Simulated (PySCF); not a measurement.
# C3H12OSi2

The system: C3H12OSi2, a small molecule; neutral, singlet. The structure, one conformer, was relaxed in the gas phase by PBE0-D3(BJ)/def2-SVP. No frequency run checks that it is a minimum.

SMILES: OC(C[SiH3])C[SiH3]

Coordinates in Å:
```
C1     -0.059    0.776    0.137
C2     -0.777   -0.521   -0.237
Si3    -2.586   -0.219   -0.711
C4      1.299    0.553    0.797
Si5     2.577   -0.378   -0.238
O6     -0.886    1.601    0.932
H7      0.095    1.360   -0.788
H8     -0.751   -1.233    0.609
H9     -0.266   -1.027   -1.073
H10    -3.117   -1.440   -1.397
H11    -3.439    0.031    0.489
H12    -2.694    0.937   -1.651
H13     1.164   -0.001    1.746
H14     1.725    1.534    1.068
H15     2.638    0.196   -1.618
H16     3.925   -0.256    0.397
H17     2.238   -1.831   -0.349
H18    -1.047    1.143    1.765
```

Shieldings: GIAO PBE0/pcSseg-1. Shifts are against computed references at the same level: C TMS (σ 184.4 ppm), H TMS (σ 31.27 ppm), Si TMS (σ 352.0 ppm). Core levels by delta-SCF with SCAN, pcX-2 on the ionised atom and pcseg-1 elsewhere, spin-free X2C (2p3/2 is the spin-free 2p value less a third of a first-order spin-orbit splitting); from the vacuum level, for chosen atoms.

Q: Give the shieldings and core levels atom by atom.

A: 
```tsv
atoms	bonded to	σ (ppm)	δ (ppm)	core level (eV)
C1	2 C + 1 O + 1 H	113.9	70.5	1s 292.25
C2	1 C + 1 Si + 2 H	163.3	21.1	1s 290.24
Si3	1 C + 3 H	421.0	-69.0	2p3/2 106.51
C4	1 C + 1 Si + 2 H	160.9	23.5	1s 290.31
Si5	1 C + 3 H	421.4	-69.5	-
O6	1 C + 1 H	236.7	-	1s 538.55
H7	1 C	27.77	3.49	-
H8	1 C	30.75	0.51	-
H9	1 C	30.21	1.06	-
H10 H11 H12	1 Si	27.38	3.88	-
H13	1 C	30.80	0.47	-
H14	1 C	29.80	1.47	-
H15 H16 H17	1 Si	27.47	3.80	-
H18	1 O	31.56	-0.29	-
```

Values are those of this one static structure, with the three H of a rotating XH3 group averaged; atoms that internal rotation interchanges would show their mean in an NMR spectrum.

Q: Which of C1, C2, C4 holds its core electrons tightest, and by how much against the loosest?

A: C1 (bonded to 2 C + 1 O + 1 H), by 2.00 eV over C2 (bonded to 1 C + 1 Si + 2 H).

Q: By CAM-B3LYP/def2-SVPD (TDDFT singlets, Tamm-Dancoff triplets, ionisation by delta-SCF), where does absorption start, and what does vertical ionisation take?

A: The lowest singlet lies at 7.21 eV (f 0.017), the strongest of the first 6 at 8.38 eV (f 0.022), the lowest triplet at 6.92 eV; vertical ionisation takes 10.28 eV.

The 3 runs behind this took 6.1 min in all, one thread each of Arm Neoverse V2 on a shared host, launched as `OMP_NUM_THREADS=1 python cluster_run.py task.json out`.
